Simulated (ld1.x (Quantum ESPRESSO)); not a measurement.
# LDA (PZ) TM dataset for californium, scalar-relativistic all-electron reference.

* Element: californium
* Generator: ld1.x (Quantum ESPRESSO) 7.5
* Type: norm-conserving Troullier–Martins (Kleinman–Bylander form)
* Functional: LDA (PZ)
* Relativity: scalar-relativistic
* Frozen core: [Xe] 4f14 5d10 5f9
* Valence charge: 11
* Reference configuration: 6s2 6p6 6d1 7s1.5 7p0 (charge +0.5)
* Partial waves: 6s (bound): rc 1.20 bohr; 6p (bound): rc 2.80 bohr; 6d (bound): rc 3.65 bohr
* Local potential: all-electron potential smoothed inside 3.30 bohr (lloc = -2)
* Core correction: none

Occupied shells without a wave of their own: 7s. They enter only through the test configuration that unscreens the potential.

Results:

| Quantity | Value |
| --- | --- |
| Cutoffs needed | 80 Ry and 140 Ry (the cutoffs (Ry, on a coarse ladder) from which the occupation-weighted sum of valence levels, in a spherical-Bessel basis at the reference potential, stays within 10 and 1 mRy of its value at 400 Ry) |
| Ghost test | no extra level below or beside the all-electron valence levels (s, p, d, f tested) (spherical-Bessel basis up to 400 Ry, 20 bohr box) |
| Largest excitation error | +2814 meV (all-electron minus pseudo) for 6s2 6p6 6d1 7s0 7p0, out of 7 test configurations |

The potential misses its own reference levels by up to 1.4 eV, so it is not fit for use.

Generation and tests took about 3.3 s on one core of a shared server CPU.
